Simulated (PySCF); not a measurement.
Two species compared at the same levels of theory.

First species: 1-chloro-4-fluorobenzene, C6H4ClF.
SMILES: `Fc1ccc(Cl)cc1`

Second species: C2H8F3NSi2.
SMILES: `C(CF)([SiH2][SiH2]N)(F)F`

Levels: CAM-B3LYP/def2-SVPD for dipole moment, HOMO energy, LUMO energy, HOMO–LUMO gap, static isotropic polarisability and electronic spatial extent ⟨r²⟩ about the centre of nuclear charge; TDDFT CAM-B3LYP/def2-SVPD for lowest singlet excitation; TDA CAM-B3LYP/def2-SVPD for lowest triplet excitation (Tamm–Dancoff); GFN2-xTB for rotational constant A and rotational constant C. Geometries: GFN2-xTB. Each species is one conformer at its optimised geometry, gas phase, non-relativistic unless stated. Electronic properties by PySCF.

Dipoles, sizes and rotational constants follow the conformer. The torsions of the flexible species, by atom-mapped SMILES:
- `[NH2:1][SiH2:2][SiH2:3][C:4]([F:5])([F:6])[CH2:7][F:8]`: N1–Si2–Si3–C4 167°, Si2–Si3–C4–F5 -47°, Si3–C4–C7–F8 -22°, H–N1–Si2–Si3 -52°, H–N1–Si2–Si3 169°

Values for the first species:

```
Dipole moment                                                     : 0.10 D
HOMO energy                                                       : -8.42 eV
LUMO energy                                                       : 0.14 eV
HOMO–LUMO gap                                                     : 8.56 eV
Lowest singlet excitation                                         : 5.24 eV
Lowest triplet excitation (Tamm–Dancoff)                          : 4.02 eV
Static isotropic polarisability                                   : 80.9 au
Electronic spatial extent ⟨r²⟩ about the centre of nuclear charge : 1229 bohr²
Rotational constant A                                             : 5.711 GHz
Rotational constant C                                             : 0.824 GHz
```

Estimate the same properties for the second species, and the change in each.

```json
{"property": "dipole moment", "first": "0.10 D", "second": "1.51 D", "second less first": "+1.41 D"}
{"property": "HOMO energy", "first": "-8.42 eV", "second": "-8.94 eV", "second less first": "-0.52 eV"}
{"property": "LUMO energy", "first": "0.14 eV", "second": "0.34 eV", "second less first": "+0.20 eV"}
{"property": "HOMO–LUMO gap", "first": "8.56 eV", "second": "9.28 eV", "second less first": "+0.72 eV"}
{"property": "lowest singlet excitation", "first": "5.24 eV", "second": "5.84 eV", "second less first": "+0.60 eV"}
{"property": "lowest triplet excitation (Tamm–Dancoff)", "first": "4.02 eV", "second": "5.48 eV", "second less first": "+1.46 eV"}
{"property": "static isotropic polarisability", "first": "80.9 au", "second": "89.5 au", "second less first": "+8.6 au"}
{"property": "electronic spatial extent ⟨r²⟩ about the centre of nuclear charge", "first": "1229 bohr²", "second": "1633 bohr²", "second less first": "+404 bohr²"}
{"property": "rotational constant A", "first": "5.711 GHz", "second": "2.197 GHz", "second less first": "-3.514 GHz"}
{"property": "rotational constant C", "first": "0.824 GHz", "second": "0.723 GHz", "second less first": "-0.101 GHz"}
```

On the first: S1 lies 3.32 eV below the HOMO–LUMO gap; its leading configuration is HOMO→LUMO, weight 0.78. The vertical singlet–triplet gap S1 − T1 is 1.22 eV (TDDFT singlet less Tamm–Dancoff triplet; S1: HOMO→LUMO, weight 0.78; T1: HOMO→LUMO+1, weight 0.66).

On the second: The 8 singlets span 5.84 to 7.93 eV, and their oscillator strengths add up to 0.22.

Time and hardware: of two timed runs behind this (TDDFT CAM-B3LYP/def2-SVPD; inputs of 12 to 16 atoms), the shorter needed 38 s of wall time and the longer 74 s, on one thread of Arm Neoverse V1 or Arm Neoverse V2. The hosts were shared, so the times are rough.
